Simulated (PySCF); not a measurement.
NICS in one family of compounds.

NICS = −σ at a ghost point: NICS(0) at the centroid of the ring atoms, NICS(1) 1 Å to either side along the normal of their mean plane, zz for the tensor component along that normal. Level: GIAO PBE0/pcSseg-1 (PySCF, non-relativistic, gas phase) on the GFN2-xTB geometries, one conformer each. Atom numbers follow the mapped SMILES.

Question: Order these rings by mean NICS(1)zz, lowest (most negative) first (ppm).
A. ring C3–N4–C5–N7–N8–C9 in `[CH3:1][S:2][c:3]1[n:4][c:5]([CH3:6])[n:7][n:8][c:9]1[CH3:10]`
B. ring C3–N4–C5–C6–N8–N9 in `[CH2:1]=[CH:2][c:3]1[n:4][cH:5][c:6]([CH3:7])[n:8][n:9]1`
C. ring C2–N3–N4–C5–C7–N9 in `[CH3:1][c:2]1[n:3][n:4][c:5]([CH3:6])[c:7]([SiH3:8])[n:9]1`
D. ring C4–N5–C6–C7–N9–N10 in `[CH3:1][C:2](=[O:3])[c:4]1[n:5][cH:6][c:7]([CH3:8])[n:9][n:10]1`

Answer: D (-26.4), C (-25.2), B (-23.5), A (-22.5).

```
              SMILES                                                 ring  NICS(0)  NICS(1)  NICS(1)zz  HOMA  rms pucker (Å)  ring atoms with four or more neighbours
   CC(=O)c1ncc(C)nn1  6-membered ring with 3 N; formal bonds all aromatic     -4.1    -11.2      -26.4  0.97            0.01                                        0
Cc1nnc(C)c([SiH3])n1  6-membered ring with 3 N; formal bonds all aromatic     -3.0    -10.7      -25.2  0.97            0.00                                        0
      C=Cc1ncc(C)nn1  6-membered ring with 3 N; formal bonds all aromatic     -2.6    -10.0      -23.5  0.97            0.00                                        0
      CSc1nc(C)nnc1C  6-membered ring with 3 N; formal bonds all aromatic     -3.2     -9.9      -22.5  0.95            0.00                                        0
```

NICS(0) gives another order. The isotropic NICS(1) gives the same order. HOMA uses Krygowski's 1993 parameters. NICS(1) and NICS(1)zz are means over the two faces.

Time and hardware: 4 timed runs behind this (PBE0/pcSseg-1 NMR shielding; inputs of 16 to 19 atoms) needed 77 s to 3 min of wall time each, on one thread (processor not recorded).
